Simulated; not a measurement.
A set of 12 reactions (group exchange), with CCSD(T)/CBS values in kJ/mol:

| reaction | ΔE |
| --- | --- |
| `[CH3][SnH2][GeH3]` + `CS(C)(=O)=O` → `[GeH3][SnH3]` + `CCS(C)(=O)=O` | 25.8 |
| `[F][Ti]12345678([Cl])([C@H]9[C@@H]1[C@@H]2[C@@H]3[C@H]94)[C@H]1[C@@H]5[C@@H]6[C@@H]7[C@H]18` + CH₄ → `[CH3][Ti]12345678([Cl])([C@H]9[C@@H]1[C@@H]2[C@@H]3[C@H]94)[C@H]1[C@@H]5[C@@H]6[C@@H]7[C@H]18` + H–F | 163.7 |
| `CCC(=O)C(C)C` + `CC=O` → `CC(=O)CC(=O)C(C)C` + CH₄ | -36.1 |
| `[NH2][Zr]([OH])([OH])[F]` + CH₄ → `[CH3][Zr]([NH2])([OH])[OH]` + H–F | 220.8 |
| `C[O][Zr]1234([OH])([N](C)C)[C@H]5[C@@H]1[C@@H]2[C@@H]3[C@H]54` + CH₄ → `C[O][Zr]1234([CH3])([N](C)C)[C@H]5[C@@H]1[C@@H]2[C@@H]3[C@H]54` + H₂O | 152.3 |
| `COC(C)(C)OC` + CH₄ → `COC(C)(C)C` + CH₃OH | 14.4 |
| `[NH2][Zr]([OH])([OH])[F]` + `C#C` → `C#[C][Zr]([OH])([OH])[F]` + NH₃ | 25.0 |
| `CCCCC(C)=O` + `COC(C)(C)C` → `CCCCOC(C)(C)C` + `CC(C)=O` | -11.3 |
| `CCCC(O)CO` + `CCC#CCCC` → `CCCC#CCCCC` + `CC(O)CO` | -7.6 |
| `[F][Ti]12345678([Cl])([C@H]9[C@@H]1[C@@H]2[C@@H]3[C@H]94)[C@H]1[C@@H]5[C@@H]6[C@@H]7[C@H]18` + CH₄ → `[CH3][Ti]12345678([F])([C@H]9[C@@H]1[C@@H]2[C@@H]3[C@H]94)[C@H]1[C@@H]5[C@@H]6[C@@H]7[C@H]18` + HCl | 174.4 |
| `[NH2][Zr]([OH])([OH])[F]` + CH₄ → `[CH3][Zr]([NH2])([OH])[F]` + H₂O | 171.9 |
| `C[NH][Sn]([F])([F])[F]` + `C=C=C(C)F` → `C=C=C(F)CC` + `[NH2][Sn]([F])([F])[F]` | -42.2 |

Gas-phase electronic energies from the program, PBE0-D4/def2-TZVP geometries. CCSD(T)/CBS is the MP2 limit (def2-TZVPP, def2-QZVPP) plus CCSD(T) − MP2 in def2-TZVPP, frozen cores. This one scheme is used for every species. Functionals use def2-TZVPP. B3LYP here is the variant with VWN-RPA as its local correlation; programs differ in this. def2 core potentials past Kr. For Ge, Sn, Ti, Zr outer-core shells are correlated without core-valence functions, which leaves a few kJ/mol of doubt a bond. Scalar relativity is left out up to krypton. Each species was taken in one conformer, which may not be the lowest. Close contacts that the SMILES don't draw, and that count in the energies: H···Zr 2.69 Å in `C[O][Zr]1234([CH3])([N](C)C)[C@H]5[C@@H]1[C@@H]2[C@@H]3[C@H]54`.

(1) Give the mean, mean absolute and largest difference (level minus CCSD(T)/CBS, kJ/mol) for: PBE-D4, PBE0-D4, ωB97M-V, B2PLYP, PBE, PBE0, B3LYP, SCS-MP2/def2-TZVPP, CCSD/def2-TZVPP, HF/def2-QZVPP, MP2/def2-QZVPP, HF/CBS(def2), MP2/CBS(def2), CCSD/CBS(def2). (Estimate.)

The largest T1 diagnostic in the set is 0.018, for `[F][Ti]12345678([Cl])([C@H]9[C@@H]1[C@@H]2[C@@H]3[C@H]94)[C@H]1[C@@H]5[C@@H]6[C@@H]7[C@H]18` (customary mark 0.02).

CCSD(T)/CBS is a level of theory with its own doubt, and the functionals carry their triple-zeta basis error, so these figures describe this set and don't rank the functionals.

Answers

(1) Computed: 
```tsv
level	mean	mean absolute	largest
PBE-D4	3.2	5.9	23.3
PBE0-D4	1.8	3.9	14.0
ωB97M-V	3.1	4.8	15.0
B2PLYP	7.2	7.8	26.2
PBE	5.1	6.3	32.2
PBE0	3.6	4.8	22.3
B3LYP	9.4	10.0	40.6
SCS-MP2/def2-TZVPP	1.5	3.0	7.9
CCSD/def2-TZVPP	0.3	3.3	-10.0
HF/def2-QZVPP	11.3	13.2	43.2
MP2/def2-QZVPP	-0.8	3.8	-16.2
HF/CBS(def2)	11.3	13.1	43.0
MP2/CBS(def2)	-0.8	4.1	-18.0
CCSD/CBS(def2)	0.2	1.9	-7.9
```

Wall times of runs on species here (2 to 29 atoms): PBE-D4/def2-TZVPP single point (36 runs), 0.2 to 13 s each on 2 to 11 threads, plus one NVIDIA H100 GPU for 16 of the runs; CCSD(T)/def2-QZVPP single point (7 runs), 0.75 to 87 s each on 2 threads; B97M-V/def2-TZVPP single point (33 runs), 0.45 to 13 s each on 2 to 11 threads, plus one NVIDIA H100 GPU for 14 of the runs; MP2/def2-QZVPP single point (28 runs), 4.6 to 40 s each on 2 to 11 threads, plus one NVIDIA H100 GPU for 16 of the runs; PBE0-D4/def2-TZVP relaxation (36 runs), 0.65 to 91 s each on 2 to 11 threads, plus one NVIDIA H100 GPU for 16 of the runs; PBE0-D4/def2-TZVP vibrational analysis (20 runs), 0.8 s to 3.1 min each on 2 to 4 threads, plus one NVIDIA H100 GPU for one of the runs. They ran on various AMD EPYC, Arm Neoverse and Intel Xeon processors (where recorded). Some hosts and some GPUs were shared, and the program was a development build.
